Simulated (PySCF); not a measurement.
From one molecule to another.

First species: C6H9Br.
SMILES with atom numbers: `[Br:1][C@@H:2]1[CH2:3][C@H:4]2[CH2:5][C@@H:6]1[CH2:7]2` (hydrogens: H8 on C2; H9, H10 on C3; H11 on C4; H12, H13 on C5; H14 on C6; H15, H16 on C7)

Cartesian coordinates in Å at the PBE0-D3(BJ)/def2-SVP level; atoms count from 1:
```xyz
16
C6H9Br angstrom
Br     0.674   -2.507   -0.488
C      0.507   -0.568   -0.664
C      1.030    0.217    0.565
C     -0.254    0.977    0.916
C     -0.745    1.426   -0.478
C     -0.944   -0.097   -0.680
C     -1.324   -0.133    0.817
H      1.038   -0.336   -1.595
H      1.864    0.883    0.299
H      1.366   -0.449    1.371
H     -0.208    1.667    1.769
H     -0.039    1.956   -1.139
H     -1.703    1.964   -0.442
H     -1.587   -0.510   -1.467
H     -1.163   -1.074    1.366
H     -2.341    0.244    0.993
```

Second species: BrH₃Si.
Z-matrix (Å and degrees, PBE0-D3(BJ)/def2-SVP geometry), rows numbered from 1:
```
Si
Br  1  2.2264
H   1  1.4891  2  108.73
H   1  1.4889  2  108.64  3  -120.04
H   1  1.4889  2  108.60  3   120.02
```

Levels: B3LYP/def2-SVPD for HOMO energy, LUMO energy, HOMO–LUMO gap and static isotropic polarisability; TDDFT B3LYP/def2-SVPD for lowest singlet excitation. Geometries: PBE0-D3(BJ)/def2-SVP. All species are isolated and taken at one optimised geometry, non-relativistic unless stated. Electronic properties by PySCF.

```csv
property,column X,column Y
HOMO energy,-7.42 eV,-8.23 eV
LUMO energy,-0.25 eV,-0.79 eV
HOMO–LUMO gap,7.17 eV,7.44 eV
lowest singlet excitation,6.00 eV,6.34 eV
static isotropic polarisability,87.7 au,50.8 au
```

Task: Which column belongs to which species?

Result: Column X is the first species and column Y the second. The first has 16 atoms and 80 electrons, the second 5 and 52.

Task: How does each property change from the first species to the second?

Result: HOMO energy -0.81 eV; LUMO energy -0.54 eV; HOMO–LUMO gap +0.27 eV; lowest singlet excitation +0.34 eV; static isotropic polarisability -36.9 au.

On the first: No computed singlet falls in the visible range (750 to 380 nm, 1.65 to 3.26 eV); S1 lies 2.74 eV above its blue end. S1 lies 1.17 eV below the HOMO–LUMO gap; its leading configuration is HOMO→LUMO, weight 0.97. The calculation is non-relativistic and has no spin–orbit coupling, an omission that weighs most on bromine.

On the second: The 10 singlets span 6.34 to 8.47 eV, and their oscillator strengths add up to 0.07. The polarisability is 7.53 Å³ as a volume (1 au = 0.148185 Å³), or 0.98 au for each of the 52 electrons. Relativistic effects, spin–orbit coupling among them, are left out although an element past zinc is present.

Time and hardware: of two timed runs behind this (TDDFT B3LYP/def2-SVPD; inputs of 5 to 16 atoms), the shorter took 11 s of wall time and the longer 90 s, on one thread of Arm Neoverse V1 or Intel Xeon Platinum 8259CL. The hosts were shared with other jobs, which can slow a run.
